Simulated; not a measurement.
Consider the formal hydrolysis of the Al–C bond: `B[CH2][AlH][CH3]` + H₂O → `[CH3][AlH][OH]` + `BC`.

Isolated molecules relaxed with PBE0-D4/def2-TZVP; ΔE leaves out vibrations. CCSD(T)/CBS is the MP2 limit (def2-TZVPP, def2-QZVPP) plus CCSD(T) − MP2 in def2-TZVPP, frozen cores. This one scheme is used for every species. DFT in def2-TZVPP. Each species was taken in one conformer, which may not be the lowest.

`B[CH2][AlH][CH3]`:

Z-matrix (Å, degrees):
```
C
Al 1 1.993
B 1 1.505 2 102.1
H 1 1.097 2 99.6 3 120.2
H 1 1.092 2 103.4 3 -123.2
C 2 1.945 1 120.8 3 -77.1
H 2 1.588 1 117.7 3 106.6
H 3 1.201 1 120.8 2 83.5
H 3 1.201 1 120.8 2 -90.6
H 6 1.095 2 111.4 1 -123.0
H 6 1.092 2 112.9 1 -0.8
H 6 1.096 2 110.1 1 119.5
```

H₂O:

```xyz
3

O     0.325    0.176   -0.122
H     0.191   -0.762    0.034
H    -0.516    0.586    0.087
```

`[CH3][AlH][OH]`:

Cartesian coordinates in Å:
```
C 0.913 0.800 0.365
Al -0.577 -0.179 -0.403
O -0.875 -1.747 0.184
H 1.670 1.020 -0.395
H 1.396 0.242 1.170
H 0.587 1.765 0.766
H -1.528 0.391 -1.541
H -1.587 -2.292 -0.146
```

`BC`:

Z-matrix (Å, degrees):
```
C
B 1 1.548
H 1 1.091 2 115.2
H 1 1.105 2 103.3 3 -114.8
H 1 1.091 2 115.2 3 130.4
H 2 1.199 1 120.9 3 -157.0
H 2 1.199 1 120.9 3 26.7
```

```tsv
level	ΔE (kcal/mol)	difference from CCSD(T)/CBS
PBE-D4	-22.4	2.1
CAM-B3LYP-D4	-27.4	-2.9
ωB97M-V	-25.2	-0.7
B2PLYP	-27.3	-2.8
PBE	-23.3	1.2
RPA@PBE/def2-TZVPP	-24.8	-0.3
MP2/def2-SVP	-27.4	-2.9
CCSD/def2-SVP	-27.7	-3.2
MP2/def2-TZVPP	-25.3	-0.8
CCSD/CBS(def2)	-25.6	-1.1
CCSD(T)/CBS	-24.5	0
```

Problem. What do rigid-rotor, harmonic-oscillator terms from PBE0-D4/def2-TZVP frequencies (298.15 K, 1 bar) make of the CCSD(T)/CBS value? (An estimate is asked.)

Solution. The calculation gave: ΔZPE = +0.5 kcal/mol, ΔH = -24.7 kcal/mol, ΔS = 4 J/(mol·K), ΔG = -25.0 kcal/mol. Modes under 50 cm⁻¹ make the entropy rough.

Largest T1 diagnostic among the species: 0.011.

From BLYP to BHLYP (50 % exact exchange), in def2-TZVPP and without D4, ΔE moves by −1.3 kcal/mol. The D4 term adds +1.5 kcal/mol with B3LYP and +0.9 kcal/mol with PBE0; it sums over pairs of atoms, weighted by their polarisabilities, and B3LYP, whose exchange is more repulsive, gets the larger term.

B3LYP here is the variant with VWN-RPA as its local correlation; programs differ in this.

CCSD(T)/CBS has its own doubt, a few kJ/mol and more with outer-core shells, so smaller differences from it don't rank the levels.

Wall times of runs on species here (3 to 12 atoms): CCSD(T)/def2-SVP single point (4 runs), 0.15 to 1.9 s each; PBE-D4/def2-TZVPP single point (4 runs), 0.25 to 3.1 s each; B3LYP-D4/def2-TZVPP single point (4 runs), 0.25 to 4.4 s each; wB97M-V/def2-TZVPP single point (4 runs), 0.55 to 14 s each; PBE0-D4/def2-TZVP relaxation (4 runs), 0.8 to 21 s each; PBE0-D4/def2-TZVP vibrational analysis (4 runs), 0.8 to 98 s each. They ran on 2 threads of AMD EPYC 9R45 (where recorded). Some hosts were shared, so the times are rough. The program was a development build.
